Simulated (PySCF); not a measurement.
C3H9BrOSi.
Atom-mapped SMILES: `[CH3:1][CH2:2][CH2:3][O:4][SiH2:5][Br:6]` (hydrogens: H7, H8, H9 on C1; H10, H11 on C2; H12, H13 on C3; H14, H15 on Si5)

Cartesian coordinates in Å at the PBE0-D3(BJ)/def2-SVP level; atoms count from 1:
```xyz
15
C3H9BrOSi angstrom
C     -1.6379    0.3766    0.1808
C     -0.3495    0.2498   -0.6140
C      0.8805    0.4048    0.2531
O      2.0418    0.2786   -0.5412
Si     3.5759    0.6237   -0.0475
Br     3.6748    2.7250    0.6996
H     -2.5190    0.2535   -0.4655
H     -1.7008   -0.3857    0.9742
H     -1.7179    1.3636    0.6642
H     -0.3070    1.0138   -1.4078
H     -0.2976   -0.7277   -1.1213
H      0.8676    1.3922    0.7525
H      0.8839   -0.3624    1.0516
H      4.4555    0.4904   -1.2321
H      4.0081   -0.2450    1.0832
```

Level of theory: PBE0-D3(BJ)/def2-SVP geometry optimisation, gas phase (PySCF 2.14.0).

Take the most abundant isotopes and a rigid rotor. The values belong to one conformer with, in the numbering `[CH3:1][CH2:2][CH2:3][O:4][SiH2:5][Br:6]`, C1–C2–C3–O4 180°, C2–C3–O4–Si5 169°, C3–O4–Si5–Br6 -56°.

Problem. Give the principal moments of inertia and the rotational constants in cm⁻¹.

Solution. Ia = 138.32, Ib = 721.18, Ic = 829.25 u·Å²; 505379 MHz·u·Å²/I gives 3654, 700.8 and 609.4 MHz, that is A = 0.12187, B = 0.02338, C = 0.02033 cm⁻¹.

Problem. Classify the top.

Solution. A near-prolate asymmetric top. Ray's parameter κ = (2B − A − C)/(A − C) = -0.940; −1 is the prolate and +1 the oblate limit.

Problem. Is it planar, by Δ = Ic − Ia − Ib?

Solution. Not planar: Δ = Ic − Ia − Ib = -30.26 u·Å². For a rigid frame Δ = −2 Σ m c², so Σ m c² = 15.13 u·Å² lies off the ab plane: 9.35 from hydrogen and 5.78 from heavier atoms. The atom farthest from that plane is 1.53 Å away.

Problem. Give the other two planar moments, Paa and Pbb, and the rms extents of the mass along the axes.

Solution. Paa = Σ m a² = (Ib + Ic − Ia)/2 = 706.05 and Pbb = Σ m b² = (Ia + Ic − Ib)/2 = 123.20 u·Å². With the mass M = 167.96 u, the rms extents √(P/M) along a, b and c are 2.05, 0.86, 0.30 Å.

Problem. Predict some low-J microwave lines.

Solution. The dipole components are |μa| = 1.29 D, |μb| = 0.32 D, |μc| = 0.70 D. The squared components, which scale the intensities, stand as 1.00 : 0.06 : 0.29 (a : b : c). Some lines, for components of 0.1 D or more:

| type | branch | J(Ka,Kc) | MHz | lower level (cm⁻¹) |
| --- | --- | --- | --- | --- |
| a | R | 2(1,2) ← 1(1,1) | 2529 | 0.142 |
| a | R | 2(0,2) ← 1(0,1) | 2618 | 0.044 |
| a | R | 2(1,1) ← 1(1,0) | 2712 | 0.145 |
| c | Q | 2(1,2) ← 2(0,2) | 2864 | 0.131 |
| c | Q | 1(1,1) ← 1(0,1) | 2953 | 0.044 |
| b | Q | 1(1,0) ← 1(0,1) | 3044 | 0.044 |
| b | Q | 2(1,1) ← 2(0,2) | 3138 | 0.131 |
| b | R | 1(1,1) ← 0(0,0) | 4263 | 0.000 |
| c | R | 1(1,0) ← 0(0,0) | 4354 | 0.000 |
| b | R | 2(1,2) ← 1(0,1) | 5482 | 0.044 |
| c | R | 2(1,1) ← 1(0,1) | 5756 | 0.044 |
| c | Q | 2(2,1) ← 2(1,1) | 8858 | 0.236 |
| b | Q | 2(2,0) ← 2(1,1) | 8861 | 0.236 |
| b | Q | 2(2,1) ← 2(1,2) | 9132 | 0.227 |
| b | R | 2(2,1) ← 1(1,0) | 11570 | 0.145 |
| c | R | 2(2,0) ← 1(1,0) | 11572 | 0.145 |
| c | R | 2(2,1) ← 1(1,1) | 11662 | 0.142 |
| b | R | 2(2,0) ← 1(1,1) | 11664 | 0.142 |

Problem. Estimate the classical rotational partition function at 25 K, 50 K and 100 K.

Solution. Point group C1, symmetry number σ = 1; q = (√π/σ)·√((kT/h)³/(ABC)), k/h = 20836.6 MHz/K: 16900 at 25 K, 47700 at 50 K, 135000 at 100 K.

No frequency check. Zero-point vibration and centrifugal distortion are left out. A rigid rotor knows nothing of internal rotation, which can split or shift real lines. Quadrupole hyperfine structure (79Br) is left out.

The PBE0-D3(BJ)/def2-SVP geometry optimisation behind this (15 atoms in its input) took 66 s (wall time) on one thread (processor not recorded).
